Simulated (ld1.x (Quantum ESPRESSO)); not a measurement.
What one change does to a pseudopotential (Po (Z = 84), TM)

| Item | Value |
| --- | --- |
| Element | Po |
| Generator | ld1.x (Quantum ESPRESSO) 7.5 |
| Type | norm-conserving Troullier–Martins (Kleinman–Bylander form) |
| Functional | PBEsol |
| Relativity | scalar-relativistic |
| Frozen core | [Xe] 4f14 5d10 |
| Valence charge | 6 |
| Reference configuration | 6s2 6p4 |
| Partial waves | 6p (bound): rc 1.90 bohr; 6d channel at 0.1 Ry: rc 1.80 bohr; 6s (bound): rc 1.45 bohr |
| Local potential | the s channel |
| Core correction | none |

Change: local potential the p channel.

Cutoffs: the cutoffs (Ry, on a coarse ladder) from which the occupation-weighted sum of valence levels, in a spherical-Bessel basis at the reference potential, stays within 10 and 1 mRy of its value at 400 Ry; they do not see the model core or the augmentation charge, which bear on the density cutoff. Errors are all-electron minus pseudo energies relative to the spin-unpolarised reference configuration.

**Question.** What does the change do?

**Answer.** The potential gets neither clearly harder nor softer (60 Ry and 160 Ry → 60 Ry and 160 Ry); both files keep a bound ghost (d); of the 7 tests that both files solve, the error grows in 4 and shrinks in 3 by more than 15 % and 0.3 meV (median size 27.0 → 25.5 meV); the range in which the s phases agree narrows (upper end 0.6 → -0.7); the range in which the p phases agree narrows (upper end at the end of the scan → 1.3).

```tsv
quantity	base	changed
cutoff, loose	60 Ry	60 Ry
cutoff, tight	160 Ry	160 Ry
loose cutoff by channel (10 mRy a level)	p 18 Ry, s 40 Ry	s 40 Ry, p 12 Ry
bound ghosts	d	d
error for 6s2 6p3, meV [ΔE 9.25 eV]	-7.1	-2.9
error for 6s2 6p2, meV [ΔE 26.30 eV]	-27	+0.4
error for 6s2 6p1, meV [ΔE 51.86 eV]	-55	+42
error for 6s1 6p4, meV [ΔE 21.44 eV]	+2.4	+25
error for 6s2 6p0, meV [ΔE 86.48 eV]	-27	+246
error for 6s1 6p5, meV [ΔE 11.49 eV]	+9.3	+18
error for 6s0 6p6, meV [ΔE 23.31 eV]	+75	+87
s: phases at 2.04 bohr within 0.05 rad from the reference energy up to (Ry; the scan ends near 5)	0.6	-0.7
p: phases at 2.04 bohr within 0.05 rad from the reference energy up to (Ry; the scan ends near 5)	to the end of the scan	1.3
d: phases at 2.04 bohr within 0.05 rad from the reference energy up to (Ry; the scan ends near 5)	1.8	2.6
```

 A true bound ghost makes a file unfit for plane-wave use even where its test errors are small: the radial tests pick states by their node count and pass the ghost by.

The phases are scanned on a grid, which can step over a narrow ghost, so a range of agreement may be shorter than given.

Of two timed runs behind this, the shorter took 2.7 s of wall time and the longer 2.9 s, on one thread (processor not recorded).
